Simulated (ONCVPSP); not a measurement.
## How hard is this Th ONCV potential?

ONCVPSP 4.0.1 input, shortened (lines: element, Z, core and valence counts, functional; n l f; lmax; l rc ep ncon nbas qcut; lloc lpopt rc5 dvloc0; l nproj debl; icmod fcfact rcfact), PBE, scalar-relativistic:

```
  Th 90.00   12    5        4      upf
    1    0    2.00
    2    0    2.00
    2    1    6.00
    3    0    2.00
    3    1    6.00
    3    2   10.00
    4    0    2.00
    4    1    6.00
    4    2   10.00
    4    3   14.00
    5    0    2.00
    5    1    6.00
    5    2   10.00
    6    0    2.00
    6    1    6.00
    6    2    2.00
    7    0    1.00
    3
    0    2.50    0.00    4    7    5.70
    1    2.75    0.00    3    8    5.10
    2    1.50    0.00    4    8   12.80
    3    2.55    0.08    4    8    4.90
    4    5    1.45    1.00
    0    2    2.60
    1    3    1.70
    2    2    2.40
    3    2    3.80
    0    0.00    0.00
```

In the f channel the program set the typed energies aside and used -0.360, 3.440 Ha.

Problem. For each optimised wave give the share of its norm inside rc, the residual kinetic energy above qcut (Ha) and the cutoffs (Ha) for errors of 10, 1, 0.1 and 0.01 mHa per electron.

Solution.

```csv
wave,norm inside rc,residual KE,10 mHa,1 mHa,0.1 mHa,0.01 mHa
6s,0.963,1.8e-07,7.4,10.0,11.9,13.4
7s,0.116,2.9e-07,6.8,9.8,12.1,13.8
6p,0.912,2.2e-07,3.3,6.6,9.2,10.7
p projector 2,0.146,1.5e-06,3.5,7.9,10.2,11.7
p projector 3,0.158,5.6e-05,6.8,9.7,12.4,23.1
5d,0.947,1.8e-08,35.1,43.8,51.5,58.3
6d,0.057,1.6e-09,27.4,36.5,44.5,51.2
f projector 1,0.900,8.2e-03,11.9,36.3,43.7,64.5
f projector 2,0.186,2.4e-01,46.5,54.4,69.7,102.6
```

The occupied waves need 44 Ha and 52 Ha for 1 and 0.1 mHa. Note: ghosts flagged at negative energy: s at -64.6 eV; GHOST(+) flagged for p at 113.7 eV. A true bound ghost makes a file unfit for plane-wave use.

Run time: the ONCVPSP run behind this took 7.1 s of wall time on one thread (processor not recorded).
